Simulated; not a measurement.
Results of a calculation; reference values are marked as such.
Species: I+. Configuration: [Kr] 4d10 5s2 5p(1/2: 1, 3/2: 3). Level of theory: Dirac Kohn-Sham, relativistic LDA (MacDonald-Vosko exchange, VWN5 correlation), spin-unpolarised, spherical densities, finite nucleus; Fermi nuclear charge, rms radius 4.75 fm (a radial shooting solver on a logarithmic mesh with Libxc functionals).

Spin-orbit splittings of the eigenvalues, e(l+1/2) - e(l-1/2), with zeta = 2 splitting/(2l+1) and mean radii in bohr:

shell,occ.,splitting (eV),zeta (eV),<r> j=l-1/2,<r> j=l+1/2
2p,6,295.8,197.2,0.09869,0.1044
3p,6,55.70,37.13,0.3048,0.3163
3d,10,11.77,4.709,0.2868,0.2905
4p,6,10.97,7.311,0.7735,0.8020
4d,10,1.723,0.6893,0.9146,0.9262
5p,4,1.174,0.7823,2.251,2.348

Run time: the calculation behind this took 0.1 s of wall time on one thread (processor not recorded).
